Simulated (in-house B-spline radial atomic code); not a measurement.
RPA and G0W0 on PBE0: Pa VI (Pa5+)

Configuration [Xe] 4f14 5d10 6s2 6p6, mean-field start PBE0. Computed with an all-electron radial atomic-structure program (B-spline basis): all electrons, scalar-relativistic (spin-free one-electron X2C), finite nucleus, each spin shell either full or empty, empty states to l = 9 with an (l + 1/2)⁻⁴ tail; G0W0 by contour deformation at full frequency.

Without the two-electron picture change, the correlation of inner shells comes somewhat too large for so heavy an element.

Spin-orbit coupling, left out, splits p levels strongly here.

Command:
```bash
python run_gw.py task.json out
```
Settings (radii: box in bohr, nucleus in fm):
```
Z                        91
electrons                86
configuration            [Xe] 4f14 5d10 6s2 6p6
hamiltonian              x2c
method                   pbe0
lmax                     9
rms_radius               5.69952
spin_polarised           False
box_radius               10.43
intervals                66
```

Time taken, with all properties: 9 s on 1 thread of Arm Neoverse N1, on a shared host.

Energies (hartree):

```
                                     term         value
                         mean-field total  -27210.59233
Hartree-Fock functional on these orbitals  -27203.54169
                      direct second order        -8.744
                    second-order exchange        2.1547
                         SOSEX correction         2.047
```

(1) What is the RPA correlation energy, and what remains with SOSEX?

Quasi-particle levels (eV):

```json
{"level": "6p", "occupied": "yes", "mean field": "-71.98", "Σx - vxc": "-3.88", "Σc": "?", "QP weight": "?", "G0W0": "?"}
{"level": "5d", "occupied": "yes", "mean field": "-150.96", "Σx - vxc": "-9.33", "Σc": "1.29", "QP weight": "0.850", "G0W0": "-159.00"}
{"level": "5f", "occupied": "no", "mean field": "-50.37", "Σx - vxc": "9.40", "Σc": "-4.36", "QP weight": "0.944", "G0W0": "-45.33"}
```

G0W0 = mean field + (Σx - vxc) + Σc, with Σc (partial-wave tail included) taken at the quasi-particle energy. Only the outer levels were computed. Levels of low weight are left out.

(2) Where does G0W0 put 6p?

Answers

(1) RPA gives -7.7988 hartree (-2.47 eV per electron); RPA + SOSEX gives -5.7518, and the second-order doubles -6.5893 hartree (no singles). RPA lacks exchange-type terms and so overcorrelates at short range.

(2) At -76.88 eV, with Σc = -1.02 eV and a quasi-particle weight of 0.947. The tabulated removal energy is 72 ± 2 eV (NIST, tabulated theory); the calculation leaves out spin-orbit coupling, Breit and QED terms, and what these don't explain is the method's own error.
